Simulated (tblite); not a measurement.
Species: C4H6BrF2O (doublet state).
Atom-mapped SMILES: `[CH3:1][O:2][CH2:3][C:4]([Br:5])[CH:6]([F:7])[F:8]` (hydrogens: H9, H10, H11 on C1; H12, H13 on C3; H14 on C6)

Computed with GFN2-xTB (tblite), gas phase: L-BFGS steps from a force-field or distance-geometry start until the largest atomic force falls under 0.01 eV/Å.

At the end of the run (lengths in Å): C4–Br5 1.842, C1–H10 1.087, C6–F8 1.369, C4–C6 1.476, C6–H14 1.099, C6–F7 1.367, C3–C4 1.483, C3–C4–Br5 119.2°, Br5–C4–C6 119.7°, C3–C4–C6 121.0°, O2–C3–C4 109.5°, C1–O2–C3–C4 -179°, O2–C3–C4–Br5 3°, C3–C4–C6–F7 58°, H14–C6–C4–C3 180°, H12–C3–C4–Br5 125°.

Question: These geometries were met on the way; a selection of coordinates is given. Order them by energy above the end point, lowest first.
A. C4–Br5 1.845, C1–H10 1.086, C6–F8 1.375, C4–C6 1.486, C6–H14 1.110, C6–F7 1.365, C3–C4 1.483, C3–C4–Br5 118.5°, Br5–C4–C6 119.3°, C3–C4–C6 120.7°, O2–C3–C4 110.7°, C1–O2–C3–C4 180°, O2–C3–C4–Br5 -14°, C3–C4–C6–F7 12°, H14–C6–C4–C3 133°, H12–C3–C4–Br5 107°
B. C4–Br5 1.974, C1–H10 1.126, C6–F8 1.400, C4–C6 1.511, C6–H14 1.092, C6–F7 1.388, C3–C4 1.500, C3–C4–Br5 104.3°, Br5–C4–C6 105.0°, C3–C4–C6 114.7°, O2–C3–C4 105.9°, C1–O2–C3–C4 180°, O2–C3–C4–Br5 -61°, C3–C4–C6–F7 -61°, H14–C6–C4–C3 67°, H12–C3–C4–Br5 56°
C. C4–Br5 1.874, C1–H10 1.096, C6–F8 1.366, C4–C6 1.495, C6–H14 1.102, C6–F7 1.359, C3–C4 1.491, C3–C4–Br5 115.7°, Br5–C4–C6 113.1°, C3–C4–C6 121.5°, O2–C3–C4 108.4°, C1–O2–C3–C4 168°, O2–C3–C4–Br5 -45°, C3–C4–C6–F7 -40°, H14–C6–C4–C3 78°, H12–C3–C4–Br5 75°
D. C4–Br5 1.847, C1–H10 1.088, C6–F8 1.356, C4–C6 1.487, C6–H14 1.111, C6–F7 1.357, C3–C4 1.483, C3–C4–Br5 118.4°, Br5–C4–C6 116.9°, C3–C4–C6 122.1°, O2–C3–C4 108.8°, C1–O2–C3–C4 178°, O2–C3–C4–Br5 -23°, C3–C4–C6–F7 -28°, H14–C6–C4–C3 93°, H12–C3–C4–Br5 99°
E. C4–Br5 1.889, C1–H10 1.076, C6–F8 1.331, C4–C6 1.498, C6–H14 1.129, C6–F7 1.342, C3–C4 1.486, C3–C4–Br5 108.7°, Br5–C4–C6 109.0°, C3–C4–C6 119.0°, O2–C3–C4 106.9°, C1–O2–C3–C4 175°, O2–C3–C4–Br5 -56°, C3–C4–C6–F7 -49°, H14–C6–C4–C3 72°, H12–C3–C4–Br5 60°

Answer: A (0.083 eV), D (0.145 eV), C (0.235 eV), E (0.433 eV), B (0.797 eV).

| step | E above end (eV) | rms distance from the end, all atoms (Å) | largest force (eV/Å) | rms shift of all bonds from the end (Å) |
| --- | --- | --- | --- | --- |
| 63 | 0.083 | 0.372 | 0.336 | 0.005 |
| 40 | 0.145 | 0.724 | 0.089 | 0.007 |
| 7 | 0.235 | 0.830 | 0.586 | 0.011 |
| 2 | 0.433 | 0.845 | 0.918 | 0.022 |
| 0 | 0.797 | 0.857 | 2.708 | 0.041 |

Rows stand in the order of the answer.

Timing: the GFN2-xTB geometry optimisation behind this (14 atoms in its input) took 0.59 s on one thread of Arm Neoverse V2, with a peak memory of 0.18 GiB. The host was shared with other jobs.
